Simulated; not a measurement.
Fe, 26 electrons, occupied as [Ar] 3d6 4s2. Calculated with a radial shooting solver on a logarithmic mesh with Libxc functionals: Dirac Kohn-Sham, PBEsol, spin-unpolarised, spherical densities, finite nucleus; open shells are shared between the two j in proportion to 2j + 1; Fermi nuclear charge, rms radius 3.7377 fm.

Normalised radial functions P(r) = r R(r) (large component), r in bohr:

r	3d3/2
0.005235	0.0000
0.006046	0.0000
0.006982	0.0001
0.008064	0.0001
0.009313	0.0001
0.01067	0.0002
0.01232	0.0003
0.01423	0.0004
0.01643	0.0006
0.01898	0.0009
0.02192	0.0014
0.02531	0.0021
0.02924	0.0031
0.03349	0.0045
0.03868	0.0066
0.04467	0.0097
0.05159	0.0141
0.05958	0.0203
0.06881	0.0290
0.07947	0.0411
0.09178	0.0577
0.1051	0.0786
0.1214	0.1076
0.1402	0.1452
0.162	0.1928
0.187	0.2515
0.216	0.3218
0.2495	0.4031
0.2881	0.4932
0.3301	0.5833
0.3812	0.6788
0.4403	0.7679
0.5084	0.8430
0.5872	0.8962
0.6781	0.9212
0.7832	0.9153
0.9045	0.8793
1.036	0.8215
1.197	0.7411
1.382	0.6480
1.596	0.5496
1.843	0.4522
2.129	0.3607
2.459	0.2783
2.839	0.2067
3.253	0.1498
3.757	0.1012
4.339	0.0642
5.011	0.0380
5.787	0.0208
6.683	0.0104
7.718	0.0047
8.914	0.0019
10.21	0.0007
11.79	0.0002
13.62	0.0000
15.73	0.0000

3d3/2: eigenvalue -7.621 eV, 0 radial nodes, <r> = 1.14 bohr, 90 % of the charge inside 2.01 bohr.

The run behind this took 0.16 s of wall time on one thread (processor not recorded).
